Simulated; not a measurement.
Reaction (ligand exchange at the Sn–S bond): `CC[S][SnH3]` + `C#CN` → `C#C[NH][SnH3]` + `CCS`

Gas-phase electronic energies from the program, PBE0-D4/def2-TZVP geometries. CCSD(T)/CBS is the MP2 limit (def2-TZVPP, def2-QZVPP) plus CCSD(T) − MP2 in def2-TZVPP, frozen cores. This one scheme is used for every species. Functionals use def2-TZVPP. B3LYP here is the variant with VWN-RPA as its local correlation; programs differ in this. Elements past krypton have def2 core potentials. For Sn outer-core shells are correlated without core-valence functions, which leaves a few kJ/mol of doubt a bond. One conformer a species, not always the lowest.

```csv
level,ΔE (kcal/mol),difference from CCSD(T)/CBS
PBE-D4,13.1,0.8
r2SCAN-D4,12.4,0.1
PBE0-D4,13.3,1.0
B3LYP-D4,12.1,-0.2
ωB97X-V,11.5,-0.8
ωB97M-V,12.1,-0.2
B2PLYP,11.0,-1.3
PBE,12.4,0.1
r2SCAN,12.2,-0.1
PBE0,12.7,0.4
B3LYP,11.0,-1.3
HF/def2-TZVPP,10.4,-1.9
MP2/def2-TZVPP,11.5,-0.8
SCS-MP2/def2-TZVPP,10.6,-1.7
CCSD/def2-TZVPP,10.8,-1.5
CCSD(T)/def2-TZVPP,11.0,-1.3
HF/def2-QZVPP,10.2,-2.1
MP2/def2-QZVPP,12.1,-0.2
SCS-MP2/def2-QZVPP,11.2,-1.1
HF/CBS(def2),10.2,-2.1
MP2/CBS(def2),12.7,0.4
CCSD/CBS(def2),12.0,-0.3
CCSD(T)/CBS,12.3,0
```

Largest T1 diagnostic among the species: 0.014.

The D4 term adds +1.0 kcal/mol with B3LYP and +0.6 kcal/mol with PBE0; it sums over pairs of atoms, weighted by their polarisabilities, and B3LYP, whose exchange is more repulsive, gets the larger term.

CCSD(T)/CBS has its own doubt, a few kJ/mol and more with outer-core shells, so smaller differences from it don't rank the levels.

Wall times of runs on species here (6 to 12 atoms): PBE-D4/def2-TZVPP single point (4 runs), 0.6 to 3.4 s each on 2 to 4 threads; r2SCAN-D4/def2-TZVPP single point (4 runs), 0.95 to 6.5 s each on 2 to 4 threads; PBE0-D4/def2-TZVP relaxation (4 runs), 4.1 to 32 s each on 2 to 4 threads; CCSD(T)/def2-QZVPP single point, 2.9 min on 2 threads. They ran on Arm Neoverse V1 or Intel Xeon Platinum 8259CL (where recorded). Some hosts were shared, and the program was a development build.
